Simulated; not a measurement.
Reaction (substitution at a C–C bond): `C/C(N)=C\[SiH3]` + `CC(F)S` → `CSC(C)F` + `N/C=C/[SiH3]`

Computed with an electronic-structure code on PBE0-D4/def2-TZVP structures; ΔE is electronic, products minus reactants. CBS: MP2 limit from def2 TZ/QZ plus the TZ coupled-cluster correction, frozen cores. Double bonds are as drawn, so ΔE can hold a change between cis and trans. Functionals use def2-TZVPP. Each species was taken in one conformer, which may not be the lowest.

```csv
level,ΔE (kJ/mol)
ωB97X-V,14.4
PBE,12.2
HF/def2-TZVPP,13.3
CCSD/def2-TZVPP,17.7
HF/def2-QZVPP,13.1
MP2/def2-QZVPP,15.4
HF/CBS(def2),13.1
MP2/CBS(def2),14.4
```

Task: What does CCSD(T)/CBS give? (Best estimate.)

Result: the program gave: +15.1 kJ/mol. The listed levels differ from it by -0.7, -2.9, -1.8, 2.6, -2.0, 0.3, -2.0, -0.7 kJ/mol.

Largest T1 diagnostic among the species: 0.012.

In def2-TZVPP, CCSD(T) changes the Hartree–Fock value by +4.2 kJ/mol (the triples alone add −0.2 kJ/mol) and MP2 changes it by +3.5 kJ/mol.

CCSD(T)/CBS has its own doubt, a few kJ/mol and more with outer-core shells, so smaller differences from it don't rank the levels.

Wall times of runs on species here (9 to 14 atoms): PBE0-D4/def2-TZVPP single point (4 runs), 2.6 to 7 s each; PBE0-D4/def2-TZVP vibrational analysis (3 runs), 2.4 to 4.8 min each. They ran on 2 to 4 threads of Arm Neoverse V2 or Intel Xeon at 2.5 GHz (where recorded). Some hosts were shared, so the times are rough. The program was a development build.
